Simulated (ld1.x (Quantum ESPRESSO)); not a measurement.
# Co ultrasoft: all-electron and pseudo phase curves

- Element: cobalt (Co)
- Generator: ld1.x (Quantum ESPRESSO) 7.5
- Type: ultrasoft
- Functional: LDA (PZ)
- Relativity: scalar-relativistic
- Frozen core: [Ar]
- Valence charge: 9
- Reference configuration: 3d7.5 4s1.5 4p0
- Partial waves: 4s (bound): rcut 1.95, rcutus 2.60 bohr; 4s channel at 4.75 Ry: rcut 1.95, rcutus 2.60 bohr; 4p (bound, empty): rcut 2.25, rcutus 2.65 bohr; 4p channel at 1.5 Ry: rcut 2.25, rcutus 2.65 bohr; 3d (bound): rcut 1.50, rcutus 1.85 bohr; 3d channel at 0.75 Ry: rcut 1.50, rcutus 1.85 bohr
- Local potential: all-electron potential smoothed inside 2.30 bohr (lloc = -2)
- Core correction: none
- Augmentation charge: PSQ, inside the norm-conserving radii

The phase is arctan(r·u′/u) with u = r·R(r), unwrapped; energies in Ry, scanned from -2 to 5 Ry. A pole is an energy at which the radial function vanishes at the test radius. The pseudo phase is shifted by a multiple of π to meet the all-electron one at the reference energy, and phase errors are pseudo minus all-electron; the curves can meet again beyond the range given. Levels narrower than the energy grid can be missing from the lists of poles.

| channel | radius (bohr) | reference energy (Ry) | poles, all-electron | poles, pseudo | unbroken range about the reference energy with phases within 0.05 rad | phase error 1 Ry above the reference energy (rad) |
| --- | --- | --- | --- | --- | --- | --- |
| s | 2.89 | -0.38 | 0.80 | 0.79 | the whole range | -0.001 |
| p | 2.89 | -0.08 | 1.67 | 1.67 | below 3.8 | -0.000 |
| d | 2.89 | -0.46 | -0.39, 3.28 | -0.39, 3.31 | the whole range | +0.000 |

Phases in the d channel:

| E (Ry) | all-electron | pseudo |
| --- | --- | --- |
| -2.00 | 1.336 | 1.336 |
| -1.76 | 1.321 | 1.321 |
| -1.52 | 1.302 | 1.302 |
| -1.28 | 1.277 | 1.277 |
| -1.04 | 1.239 | 1.239 |
| -0.80 | 1.162 | 1.162 |
| -0.56 | 0.659 | 0.659 |
| -0.32 | -1.697 | -1.697 |
| -0.08 | -1.853 | -1.852 |
| 0.16 | -1.940 | -1.940 |
| 0.40 | -2.036 | -2.036 |
| 0.64 | -2.175 | -2.175 |
| 0.88 | -2.412 | -2.412 |
| 1.12 | -2.860 | -2.860 |
| 1.36 | -3.523 | -3.522 |
| 1.60 | -4.025 | -4.024 |
| 1.84 | -4.292 | -4.290 |
| 2.08 | -4.439 | -4.437 |
| 2.32 | -4.531 | -4.529 |
| 2.56 | -4.594 | -4.592 |
| 2.80 | -4.642 | -4.640 |
| 3.04 | -4.680 | -4.677 |
| 3.28 | -4.713 | -4.709 |
| 3.52 | -4.742 | -4.737 |
| 3.76 | -4.770 | -4.764 |
| 4.00 | -4.798 | -4.790 |
| 4.24 | -4.828 | -4.818 |
| 4.48 | -4.862 | -4.848 |
| 4.72 | -4.903 | -4.882 |
| 4.96 | -4.957 | -4.925 |

Cost: the calculation behind this took 1.5 s on one thread (processor not recorded).
